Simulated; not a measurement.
Values are calculated unless marked as measured or tabulated.
Exchange energies: the exact (Fock) value of the Kohn-Sham orbitals and density-functional approximations, as 100 (|E| - |E exact|)/|E exact|, negative where the magnitude is too small. Species: In+ [Kr] 4d10 5s2; Ar15+ [He] 2s1; Sb3+ [Kr] 4d10 5s2. Level of theory: non-relativistic Kohn-Sham, PBE, spin-polarised, spherical densities, point nucleus (a radial shooting solver on a logarithmic mesh with Libxc functionals). Every spin shell is full or empty, so the densities are truly spherical. Functionals are evaluated on that one density, not self-consistently.

| functional | In+ | Ar15+ | Sb3+ |
|---|---|---|---|
| exact (hartree) | -153.542 | -12.6094 | -162.943 |
| LDA | -4.87 | -13.20 | -4.83 |
| B88 | +0.05 | -0.39 | +0.03 |
| PBEsol | -2.26 | -5.61 | -2.25 |
| revPBE | -0.26 | -0.08 | -0.28 |
| B86b | +0.02 | -0.47 | 0.00 |
| G96 | +0.36 | -0.16 | +0.35 |
| SCAN | +0.19 | -0.22 | +0.17 |
| Tao-Mo | -0.78 | +0.44 | -0.81 |
| TASK | -2.24 | -1.88 | -2.22 |
| MVS | +0.08 | -0.41 | +0.07 |

Time and hardware: 3 timed runs behind this took 0.07 to 0.22 s of wall time each, on one thread (processor not recorded).
